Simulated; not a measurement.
Gas-phase reaction 2 R1 → P1 + P2, each structure at its B3LYP-D3(BJ)/def2-SVP stationary point, reached from a drawn start (curvature not checked).
P1: H2O (SMILES O), charge 0, multiplicity 1.
R1: H4O4Si (SMILES O[Si](O)(O)O), charge 0, multiplicity 1.
P2: H6O7Si2 (SMILES O[Si](O)(O)O[Si](O)(O)O), charge 0, multiplicity 1.

P less R. No zero-point or thermal terms. One arrangement of each flexible species, with no search for the lowest.

Frozen-core correlation throughout.

Codes used: the program. All values are computed, each at the level named.

### Question
What is the computed reaction energy (wB97M-V/def2-TZVPP)?

### Answer
-4.6 kcal/mol

### Question
What is the computed reaction energy (CCSD(T)/cc-pV(D+d)Z)?

### Answer
-6.1 kcal/mol

### Question
Predict the reaction energy from MP2/cc-pV(T+d)Z.

### Answer
-4.7 kcal/mol
